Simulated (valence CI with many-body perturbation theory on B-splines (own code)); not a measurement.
# Energy levels of Ts¹⁰⁴⁺

Calculated by valence CI with perturbative core correlation (CI+MBPT): three valence electrons over a frozen Dirac-Fock core [Ne], radial functions for each j: 11 s, 11 p, 9 d, 7 f, 5 g, 2 h, 1 i, with the one-electron correlation potential Σ1, the two-electron term Σ2, the three-electron term Σ3, Breit, model QED; selected CI, second order for the rest (own B-spline code, finite nucleus).

No measured spectrum was set against this ion. As an estimate, large intervals hold to a few tenths of a per cent, small ones and those within an open d or f shell to about a per cent. The start configuration was taken from a lighter ion of the sequence.

Levels 46 to 75 of 75, with energies above the lowest level, (3s^2 3p1/2) J=1/2. "Leading %" is the weight of the configuration and term that name the level; weights of strongly mixed levels are sums over their largest components and can fall short. In the jj column 3d3/2^4 stands for four electrons in 3d with j = 3/2. Lifetimes count E1, E2, E3, M1 and M2 decay at the calculated energies, and are blank where another channel may lead or the interval is too uncertain; long ones can be off by a factor of two.

```csv
No.,Configuration,Term,J,E (× 10³ cm⁻¹),Leading %,Lifetime,g,Second component,Leading jj
46,3p 3d2,4G°,5/2,74142,49,15.6 fs,0.725,38 % 3p 3d2 2F°,3p1/2 3d3/2^2 (100 %)
47,3s 3p 3d,4D°,7/2,74214,52,101 fs,1.265,37 % 3s 3p 3d 2F°,3s 3p3/2 3d5/2 (100 %)
48,3s 3p 3d,2D°,3/2,74308,45,28.5 fs,1.107,33 % 3s 3p 3d 2P°,3s 3p3/2 3d5/2 (99 %)
49,3s 3p 3d,2F°,7/2,74518,70,3.08 fs,1.166,16 % 3s 3p 3d 4D°,3s 3p3/2 3d5/2 (100 %)
50,3s 3p 3d,2P°,1/2,74626,81,108 fs,0.752,9 % 3s 3p 3d 4D°,3s 3p3/2 3d5/2 (99 %)
51,3s 3p 3d,2P°,3/2,74778,71,3.12 fs,1.273,11 % 3s 3p 3d 4P°,3s 3p3/2 3d5/2 (100 %)
52,3s 3p 3d,2D°,5/2,74805,60,3.30 fs,1.100,22 % 3s 3p 3d 2F°,3s 3p3/2 3d5/2 (99 %)
53,3p 3d2,2P°,1/2,74847,51,4.80 fs,0.605,35 % 3p 3d2 4D°,3p1/2 3d3/2^2 (100 %)
54,3p 3d2,2D°,3/2,74891,43,2.43 fs,0.784,31 % 3p 3d2 4F°,3p1/2 3d3/2^2 (100 %)
55,3p2 3d,4D,7/2,76682,49,5.00 fs,1.276,29 % 3p2 3d 4F,3p1/2 3p3/2 3d5/2 (96 %)
56,3p2 3d,2G,9/2,76735,58,10.8 fs,1.142,29 % 3p2 3d 4F,3p1/2 3p3/2 3d5/2 (87 %)
57,3p2 3d,2P,3/2,76846,51,6.12 fs,1.293,20 % 3p2 3d 4P,3p1/2 3p3/2 3d5/2 (93 %)
58,3p2 3d,2D,5/2,76879,48,8.46 fs,1.084,17 % 3p2 3d 2F,3p1/2 3p3/2 3d5/2 (87 %)
59,3p2 3d,2F,7/2,77026,43,11.0 fs,1.133,22 % 3s 3d2 4F,3p1/2 3p3/2 3d5/2 (68 %)
60,3p2 3d,4P,5/2,77078,47,4.84 fs,1.261,26 % 3p2 3d 2F,3p1/2 3p3/2 3d5/2 (94 %)
61,3p2 3d,2P,1/2,77219,43,13.6 fs,1.229,33 % 3p2 3d 2S,3p1/2 3p3/2 3d5/2 (81 %)
62,3p2 3d,2D,3/2,77292,54,5.62 fs,0.926,16 % 3p2 3d 4D,3p1/2 3p3/2 3d5/2 (90 %)
63,3s 3d2,4F,5/2,77366,58,4.43 fs,1.118,20 % 3s 3d2 4P,3s 3d3/2 3d5/2 (98 %)
64,3s 3d2,4F,7/2,77433,55,3.44 fs,1.106,21 % 3s 3d2 2G,3s 3d3/2 3d5/2 (77 %)
65,3s 3d2,4P,3/2,77475,81,4.57 fs,1.491,9 % 3s 3d2 2D,3s 3d3/2 3d5/2 (100 %)
66,3s 3d2,2G,9/2,77646,66,2.87 fs,1.128,21 % 3s 3d2 4F,3s 3d3/2 3d5/2 (87 %)
67,3s 3d2,2F,5/2,77758,45,2.62 fs,1.099,25 % 3s 3d2 4P,3s 3d3/2 3d5/2 (83 %)
68,3s 3d2,2G,7/2,77761,58,3.14 fs,0.967,25 % 3s 3d2 2F,3s 3d3/2 3d5/2 (87 %)
69,3s 3d2,2P,3/2,77888,44,2.60 fs,1.087,18 % 3s 3d2 2D,3s 3d3/2 3d5/2 (83 %)
70,3s 3d2,2P,1/2,78004,54,2.47 fs,1.268,27 % 3s 3d2 4P,3s 3d3/2 3d5/2 (81 %)
71,3p 3d2,4G°,7/2,79714,51,187 fs,0.981,17 % 3p 3d2 2G°,3p1/2 3d3/2 3d5/2 (100 %)
72,3p 3d2,2D°,5/2,79759,24,79.8 fs,1.026,23 % 3p 3d2 4F°,3p1/2 3d3/2 3d5/2 (100 %)
73,3p 3d2,4D°,3/2,79857,41,124 fs,1.118,18 % 3p 3d2 2D°,3p1/2 3d3/2 3d5/2 (100 %)
74,3p 3d2,2H°,9/2,79902,57,228 fs,0.972,31 % 3p 3d2 2G°,3p1/2 3d3/2 3d5/2 (100 %)
75,3p 3d2,4P°,1/2,79916,50,195 fs,1.754,28 % 3p 3d2 4D°,3p1/2 3d3/2 3d5/2 (100 %)
```

Timing: the calculation behind this took 1.8 min on one thread of Intel Xeon at 2.8 GHz (Skylake/Cascade Lake). The host was shared with other jobs.
